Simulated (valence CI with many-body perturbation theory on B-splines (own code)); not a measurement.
# Rf LXXIV: what each term of the Hamiltonian does

Calculated by configuration interaction combined with many-body perturbation theory (CI+MBPT): three valence electrons over a frozen Dirac-Fock core [Ar] 3d10, radial functions for each j: 11 s, 11 p, 9 d, 7 f, 5 g, 2 h, 1 i, with the one-electron correlation potential Σ1 (screened to all orders), the two-electron term Σ2, the three-electron term Σ3, Breit, model QED; selected single and double excitations, second order for the rest (own B-spline code, finite nucleus).

The last digits are not significant, and no measured levels were compared; by estimate large intervals hold to a few tenths of a per cent, small ones and those within an open d or f shell to about a per cent.

Each rung adds one term. CI alone is the Dirac-Coulomb CI over the frozen core; QED comes last and gives the full result, which names the levels. Energies are above (4s^2 4p1/2) J=1/2 on the same rung, in Ry.

Levels are named by their leading jj configuration (3d3/2^4 stands for four electrons in 3d with j = 3/2), which in mixed levels can hold well under half, so a name can repeat and another be missing. Letters in brackets count levels of one name in rising energy.

```tsv
Level	CI alone	Σ1	Σ2	Σ3	Breit	QED	Full
(4s 4p1/2^2) J=1/2	13.723	-0.0190	-0.0058	+0.0008	+0.3377	-0.3495	13.687
(4s^2 4p3/2) J=3/2	46.362	+0.0527	+0.0230	+0.0003	-0.4929	+0.0068	45.952
(4s 4p1/2 4p3/2) J=3/2 [a]	58.288	+0.0336	+0.0658	+0.0023	-0.1628	-0.3399	57.887
(4s 4p1/2 4p3/2) J=5/2	59.409	+0.0337	+0.0377	+0.0017	-0.1858	-0.3396	58.957
(4s 4p1/2 4p3/2) J=3/2 [b]	60.781	+0.0332	-0.0054	+0.0007	-0.1864	-0.3297	60.293
(4s 4p1/2 4p3/2) J=1/2	61.014	+0.0340	-0.0373	+0.0008	-0.1632	-0.3405	60.508
(4s^2 4d3/2) J=3/2	66.896	+0.0210	-0.0595	+0.0003	-0.5153	-0.1094	66.233
(4p1/2^2 4p3/2) J=3/2	74.433	+0.0143	-0.0207	+0.0017	+0.1456	-0.6737	73.900
(4s^2 4d5/2) J=5/2	75.566	+0.0393	-0.0394	+0.0004	-0.6659	-0.0800	74.821
(4s 4p1/2 4d3/2) J=3/2 [a]	77.714	+0.0010	+0.0471	+0.0027	-0.1894	-0.4486	77.127
(4s 4p1/2 4d3/2) J=5/2	78.796	+0.0011	+0.0248	+0.0019	-0.2154	-0.4447	78.164
(4s 4p1/2 4d3/2) J=1/2	80.401	+0.0013	-0.0525	+0.0008	-0.1909	-0.4447	79.715
(4s 4p1/2 4d3/2) J=3/2 [b]	80.739	+0.0020	-0.0571	+0.0003	-0.1901	-0.4518	80.043
(4s 4p1/2 4d5/2) J=5/2 [a]	87.622	+0.0201	+0.0043	+0.0019	-0.3348	-0.4253	86.889
(4s 4p1/2 4d5/2) J=7/2	88.519	+0.0206	-0.0155	+0.0020	-0.3672	-0.4226	87.736
(4s 4p1/2 4d5/2) J=5/2 [b]	89.201	+0.0203	-0.0255	0.0000	-0.3445	-0.4254	88.426
(4s 4p1/2 4d5/2) J=3/2	89.380	+0.0203	-0.0457	+0.0007	-0.3228	-0.4297	88.602
(4p1/2^2 4d3/2) J=3/2	93.443	-0.0177	-0.0162	+0.0017	+0.1433	-0.7915	92.763
(4s^2 4f5/2) J=5/2	96.052	+0.0322	-0.0380	-0.0022	-0.7359	-0.1025	95.205
```

The middle columns are the shifts that each term adds.

(1) How does the ionisation energy move along the ladder, and which term matters most?

Answers

(1) CI alone 6215.5, + Σ1 6218.1, + Σ2 6218.4, + Σ3 6218.3, + Breit 6205.8, + QED 6204.8 eV. The largest step is Breit, -12.5 eV. NIST lists 6200 ± 90 eV (theoretical).

Run time: the calculation behind this needed 3.2 min of wall time on one thread of Intel Xeon Platinum 8488C (Sapphire Rapids). The host was shared, so the time is rough.
